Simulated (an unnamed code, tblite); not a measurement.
Spin states of [Co(H2O)4(acac)]2+ (C5H15CoO6²⁺), formally d⁶, each relaxed with r2SCAN-D4/def2-SVP in the unnamed code. Electronic energies in the gas phase.

The 6-31G sets use Cartesian d functions. The xTB rows come from tblite. B3LYP takes the VWN-RPA correlation. HSE06 is defined as in plane-wave codes, on full-range PBE exchange. Correlated methods freeze 16 core orbitals; core or outer-core shells of Co are correlated, in sets that lack core-valence functions. Single mean-field runs in def2-TZVP are fitted with def2-universal-jkfit.

Singlet geometry:

| atom | x (Å) | y (Å) | z (Å) |
| --- | --- | --- | --- |
| Co1 | -0.7318 | 0.9973 | 0.1350 |
| O2 | 0.4097 | 2.0747 | -0.9742 |
| H3 | 0.1354 | 2.1991 | -1.9014 |
| H4 | 1.3621 | 1.8688 | -0.9772 |
| O5 | -1.9539 | 0.0293 | 1.2589 |
| H6 | -1.8710 | 0.1616 | 2.2212 |
| H7 | -2.0502 | -0.9279 | 1.1039 |
| O8 | 0.7249 | 0.4460 | 1.0937 |
| C9 | 1.3955 | -0.6385 | 0.8510 |
| C10 | 2.5093 | -0.9094 | 1.8073 |
| C11 | 1.1120 | -1.5177 | -0.2033 |
| C12 | 0.0648 | -1.3495 | -1.1192 |
| C13 | -0.1441 | -2.3087 | -2.2437 |
| O14 | -0.7801 | -0.3644 | -1.0850 |
| H15 | 3.3573 | -1.3850 | 1.2949 |
| H16 | 2.8317 | 0.0085 | 2.3145 |
| H17 | 2.1519 | -1.6185 | 2.5755 |
| H18 | 1.7526 | -2.3936 | -0.3195 |
| H19 | 0.1559 | -3.3250 | -1.9541 |
| H20 | 0.4960 | -2.0043 | -3.0913 |
| H21 | -1.1863 | -2.2975 | -2.5875 |
| O22 | -2.2581 | 1.7490 | -0.8674 |
| H23 | -3.0476 | 2.0281 | -0.3688 |
| H24 | -2.5817 | 1.1336 | -1.5522 |
| O25 | -0.8458 | 2.4742 | 1.4407 |
| H26 | -0.9285 | 3.3847 | 1.1031 |
| H27 | -0.0797 | 2.4852 | 2.0452 |

Triplet geometry (C2 within 0.1 Å):

Cartesian coordinates in Å:
```
Co 0.160 -0.240 -1.145
O 2.146 0.466 -1.283
H 2.918 -0.110 -1.404
H 2.485 1.316 -0.957
O -1.757 -1.050 -1.514
H -2.436 -0.611 -2.051
H -2.217 -1.718 -0.980
O -0.404 1.263 -0.262
C -0.556 1.415 1.012
C -1.086 2.746 1.435
C -0.271 0.409 1.953
C 0.193 -0.869 1.594
C 0.520 -1.895 2.629
O 0.386 -1.240 0.372
H -0.826 2.965 2.478
H -0.724 3.541 0.769
H -2.188 2.723 1.354
H -0.418 0.631 3.011
H 0.011 -1.682 3.578
H 1.610 -1.873 2.809
H 0.268 -2.903 2.272
O 0.881 -1.809 -2.153
H 0.351 -2.162 -2.890
H 1.102 -2.573 -1.590
O -0.185 0.763 -2.840
H 0.535 0.823 -3.493
H -0.501 1.675 -2.704
```

Quintet geometry:

```
atom   x (Å)   y (Å)   z (Å)
 Co1  -0.323   1.135   0.399
  O2  -2.380   0.959   0.005
  H3  -2.945   0.223   0.289
  H4  -2.799   1.333  -0.787
  O5   1.581   1.741   1.048
  H6   2.117   2.362   0.530
  H7   2.204   1.219   1.579
  O8   0.276   0.259  -1.237
  C9   0.574  -0.942  -1.515
 C10   1.004  -1.283  -2.898
 C11   0.514  -1.974  -0.516
 C12   0.122  -1.743   0.841
 C13   0.082  -2.864   1.817
 O14  -0.208  -0.576   1.228
 H15   0.427  -2.141  -3.282
 H16   0.898  -0.423  -3.570
 H17   2.060  -1.607  -2.886
 H18   0.784  -2.993  -0.809
 H19   1.018  -3.444   1.780
 H20  -0.725  -3.565   1.537
 H21  -0.100  -2.495   2.833
 O22  -0.955   2.315   1.935
 H23  -0.372   2.680   2.620
 H24  -1.872   2.400   2.242
 O25  -0.303   2.849  -0.818
 H26  -0.606   3.746  -0.606
 H27  -0.072   2.830  -1.761
```

Run but left out: HF/6-31G (singlet: restricted singlet, unstable in another Hartree–Fock run and untested here); HF/def2-TZVP, MP2/def2-TZVP (singlet: restricted singlet, unstable towards broken spin symmetry).

Only these spin states were relaxed.

```csv
level,triplet − singlet (kcal/mol),quintet − singlet (kcal/mol),lowest of these,remarks
GFN2-xTB,19.5,59.5,singlet,–
PBE-D4/def2-TZVP,2.9,8.0,singlet,restricted SCF unstable in HF (singlet)
r2SCAN-D4/def2-TZVP,3.4,0.9,singlet,restricted SCF unstable in HF (singlet)
HSE06-D4/def2-TZVP,-1.2,-10.3,quintet,"restricted SCF unstable in HF (singlet), spin-contaminated (⟨S²⟩ 2.18) (triplet)"
RPA@PBE/def2-TZVP,0.3,-5.5,quintet,restricted SCF unstable in HF (singlet)
```

**Question.** Estimate the rows for GFN1-xTB, B3LYP-D4/6-31G, PBE0-D4/def2-TZVP, ωB97M-V/def2-TZVP.

**Answer.** 
| level | triplet − singlet (kcal/mol) | quintet − singlet (kcal/mol) | lowest of these | remarks |
| --- | --- | --- | --- | --- |
| GFN1-xTB | 20.4 | 61.8 | singlet | – |
| B3LYP-D4/6-31G | -0.3 | -4.9 | quintet | restricted SCF unstable in HF (singlet) |
| PBE0-D4/def2-TZVP | -0.9 | -10.2 | quintet | restricted SCF unstable in HF (singlet), spin-contaminated (⟨S²⟩ 2.18) (triplet) |
| ωB97M-V/def2-TZVP | 6.2 | -6.1 | quintet | restricted SCF unstable in HF (singlet), spin-contaminated (⟨S²⟩ 2.14) (triplet) |

The xTB methods have no term that favours high spin, so they put low spin too low.

**Question.** How do the metal–ligand distances follow the spin state?

**Answer.** 
```tsv
state	donor atoms	mean metal–ligand distance (Å)	range (Å)	Mulliken spin on the metal (PBE0)
singlet	6	1.909	1.83–1.97	0
triplet	6	1.981	1.83–2.11	2.17
quintet	6	2.033	1.90–2.10	2.87
```

⟨S²⟩ at PBE0-D4/def2-TZVP: singlet 0.00 (pure 0.00), triplet 2.18 (pure 2.00), quintet 6.03 (pure 6.00).

Cost (inputs of 27 atoms; wall time on AMD EPYC 7R13, plus one NVIDIA H100 GPU), for example: PBE0-D4/def2-TZVP single point in the unnamed code (3 runs), 12 to 22 s each on one NVIDIA H100 GPU, with 2 threads; B3LYP-D4/6-31G single point in the unnamed code (3 runs), 12 to 43 s each on one NVIDIA H100 GPU, with 2 threads; PBE-D4/def2-TZVP single point in the unnamed code (3 runs), 12 to 24 s each on one NVIDIA H100 GPU, with 2 threads; wB97M-V/def2-TZVP single point in the unnamed code (3 runs), 24 to 33 s each on one NVIDIA H100 GPU, with 2 threads; r2SCAN-D4/def2-SVP relaxation in the unnamed code (3 runs), 76 s to 3.5 min each on one NVIDIA H100 GPU, with 2 threads. The hosts and some GPUs were shared, and the unnamed code was a development build.
